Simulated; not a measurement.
Reactions of `N[SiH]([SiH3])[SnH3]`.

Program: an electronic-structure code. Geometries: PBE0-D4/def2-TZVP. ΔE: electronic, gas phase. CBS: MP2 limit from def2 TZ/QZ plus the TZ coupled-cluster correction, frozen cores. This one scheme is used for every species. Functionals use def2-TZVPP. Elements past krypton have def2 core potentials. For In, Se, Sn outer-core shells are correlated without core-valence functions, which leaves a few kJ/mol of doubt a bond. Scalar relativity is left out up to krypton. One conformer a species, not always the lowest.

| reaction | HF/CBS(def2) (kJ/mol) | ωB97X-V (kJ/mol) |
| --- | --- | --- |
| `N[SiH]([SiH3])[SnH3]` + `CC#CS` → `CC#CS[SiH3]` + `N[SiH2][SnH3]` | -68 | -55 |
| `N[SiH]([SiH3])[SnH3]` + CH₃SH → `C[S][SnH3]` + `N[SiH2][SiH3]` | -42 | -29 |
| `N[SiH]([SiH3])[SnH3]` + `C=N` → `C=N[SiH](N)[SiH3]` + `[SnH4]` | -40 | -25 |
| `N[SiH]([SiH3])[SnH3]` + `BC(F)[SiH3]` → `FC([SiH3])B[SiH3]` + `N[SiH2][SnH3]` | 25 | 16 |
| `N[SiH]([SiH3])[SnH3]` + `[NH2][AlH][SeH]` → `[SiH3][NH][AlH][SeH]` + `N[SiH2][SnH3]` | -71 | -51 |
| `N[SiH]([SiH3])[SnH3]` + `[OH][In]([SH])[Cl]` → `[SiH3][O][In]([SH])[Cl]` + `N[SiH2][SnH3]` | -134 | -96 |
| `N[SiH]([SiH3])[SnH3]` + `[SiH3]S` → `[SiH3][S][SnH3]` + `N[SiH2][SiH3]` | -55 | -41 |

(1) Give the CCSD(T)/CBS values in the same order. (Estimate.)

Largest T1 diagnostic: 0.015, for `[OH][In]([SH])[Cl]`.

## Answers

(1) The program gave: -56, -28, -16, 16, -52, -98, -41 kJ/mol.

Wall-clock times of runs on species here (5 to 13 atoms): PBE0-D4/def2-TZVPP single point (18 runs), 0.35 to 7.5 s each; PBE0-D4/def2-TZVP vibrational analysis (11 runs), 7.5 s to 3.2 min each. They ran on 2 to 4 threads of various AMD EPYC, Arm Neoverse and Intel Xeon processors (where recorded). Some hosts were shared, so the times are rough. The program was a development build.
